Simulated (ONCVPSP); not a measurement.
PBE ONCV dataset for Fe, scalar-relativistic all-electron reference.

iron (Fe), optimised norm-conserving Vanderbilt (ONCV), made with ONCVPSP 4.0.1 (PBE, scalar-relativistic). Core [Ar], reference 3d6 4s2. Waves: 4s: rc 2.05 bohr, ncon 4, nbas 7, qcut 3.5 1/bohr, 1 projector; p scattering state at 0.14 Ha: rc 1.80 bohr, ncon 4, nbas 8, qcut 4.2 1/bohr, 2 projectors, debl 3.6 Ha; 3d: rc 1.50 bohr, ncon 4, nbas 9, qcut 10 1/bohr, 2 projectors, debl 1.5 Ha. Local part: polynomial inside 1.00 bohr (lpopt 1, dvloc0 2 Ha). Core correction: Teter function, fcfact 3.25, rcfact 1.45.

All-electron outer shells of the reference configuration (PBE, scalar-relativistic, ld1.x):

```csv
shell,level (eV),outermost node (bohr),outermost maximum (bohr)
3p,-60.04,0.30,0.72
3d,-7.50,–,0.71
4s,-5.29,1.00,2.41
```

(1) Estimate the cutoffs (Ha) at which the residual kinetic energy of the hardest occupied pseudo-wave falls to 1 and 0.1 mHa per electron.

(2) What does a ghost test show?

(3) Which valence shell sets the plane-wave cutoff?

Answers

(1) 41 Ha and 46 Ha.

(2) Ghosts flagged at negative energy: s at -68.9 eV, p at -22.6 eV; no localised positive-energy state flagged. A true bound ghost makes a file unfit for plane-wave use.

(3) 3d: 41 Ha for 1 mHa per electron, against 5 Ha for 4s.

Its largest configuration-test error is -183 meV (3d7 4s0). 1 of 4 tests not solved or not reliable.

The ONCVPSP run behind this took 3.1 s (wall time) on one thread (processor not recorded).
